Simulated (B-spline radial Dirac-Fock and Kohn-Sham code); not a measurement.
## 5d5/2 photoionisation of Pa⁺ near threshold

System: protactinium as Pa⁺, configuration [Rn] 5f2 7s2. The computed 5d5/2 threshold is 106.2 eV; without correlation, outer thresholds are uncertain by 1 to 2 eV. With an open shell the threshold is an average over the terms of the final ion.

Model: independent-particle photoionisation in a Dirac-Hartree-Slater potential with a Latter tail, all multipoles, thresholds from Dirac-Fock ΔSCF. Program: an atomic code on a B-spline grid. Interchannel coupling and autoionising resonances are not included, so magnitudes near threshold are approximate.

```csv
kinetic energy (eV),σ (Mb),β
1.5,4.01,-0.46
1.9,4.05,-0.42
2.3,4.11,-0.37
2.9,4.15,-0.30
3.7,4.19,-0.22
4.6,4.20,-0.11
5.7,4.18,0.02
7.2,4.09,0.17
9.0,3.93,0.34
11.2,3.68,0.53
14.0,3.33,0.73
17.5,2.92,0.94
21.9,2.46,1.15
27.4,1.99,1.36
34.2,1.55,1.57
42.8,1.16,1.75
53.5,0.819,1.88
66.9,0.545,1.88
83.7,0.351,1.66
104.7,0.230,1.08
130.9,0.167,0.20
163.6,0.143,-0.49
204.6,0.141,-0.63
255.8,0.146,-0.40
319.9,0.148,-0.05
400.0,0.143,0.28
```

The cross section has a minimum of 0.14 Mb near 205 eV kinetic energy, a Cooper minimum, where a dipole matrix element changes sign; it needs a radial node in the bound orbital. Its largest value, 4.20 Mb, lies 5 eV above threshold. β ranges from -0.63 (at 204.6 eV) to 1.88.
